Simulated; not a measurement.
`C[SiH2]CF` → `C[SiH2]F` + `[CH2]` (triplet) at 298.15 K and 1 bar (formal loss of a carbene).

Computed with an electronic-structure code on PBE0-D4/def2-TZVP structures; ΔE is electronic, products minus reactants. CCSD(T)/CBS adds triple-zeta CCSD(T) − MP2 to the extrapolated MP2 energy (def2 sets, frozen cores). This one scheme is used for every species. Triplets are unrestricted, without spin–orbit coupling. Each species was taken in one conformer, which may not be the lowest.

| species | CCSD(T)/CBS energy (Eh) | H − E (kJ/mol) | S (J/(mol·K)) |
| --- | --- | --- | --- |
| `C[SiH2]CF` | -469.18360 | 238.0 | 326.1 |
| `C[SiH2]F` | -430.00374 | 162.8 | 286.2 |
| `[CH2]` (triplet) | -39.09499 | 55.4 | 195.3 |

H − E and S are ideal-gas, rigid-rotor, harmonic terms from PBE0-D4/def2-TZVP, for one conformer and one mirror image of each species, with the whole ground term of open shells counted as degenerate. 1 Eh = 2625.50 kJ/mol, R = 8.31446 J/(mol·K).

Question: By hand: ΔE, ΔH, ΔS and ΔG.

Answer: ΔE = (-430.00374) + (-39.09499) − (-469.18360) = 0.08487 Eh = 222.8 kJ/mol. Δ(H − E) = 162.8 + 55.4 − 238.0 = -19.8, so ΔH = 203.0 kJ/mol. ΔS = 286.2 + 195.3 − 326.1 = 155.4 J/(mol·K). ΔG = 203.0 − 298.15 × (155.4)/1000 = 156.7 kJ/mol.

Question: By hand: the equilibrium constant, and the temperature at which ΔG would vanish if ΔH and ΔS stayed fixed.

Answer: log₁₀ K = −ΔG/(RT ln 10) = -27.5. ΔG = 0 at ΔH/ΔS = 1306 K.

The number of gas molecules changes by +1, which sets the sign of ΔS. A doubt of 5 kJ/mol in ΔE shifts log₁₀ K by 0.9 here. Other conformers and mirror images would add mixing entropy, several J/(mol·K) or more a flexible species. A triplet takes part, so the spin changes. These are equilibria of isolated gas molecules and say nothing of rates. Largest T1 diagnostic: 0.011 (customary marks: 0.02 for closed shells, 0.045 for open ones).

Wall-clock times of runs on species here (3 to 11 atoms): PBE0-D4/def2-TZVP relaxation (3 runs), 2.4 to 26 s each; PBE0-D4/def2-TZVP vibrational analysis (3 runs), 1.9 s to 3.1 min each. They ran on 2 threads of AMD EPYC 7R13 or Arm Neoverse V1. The hosts were shared with other jobs. The program was a development build.
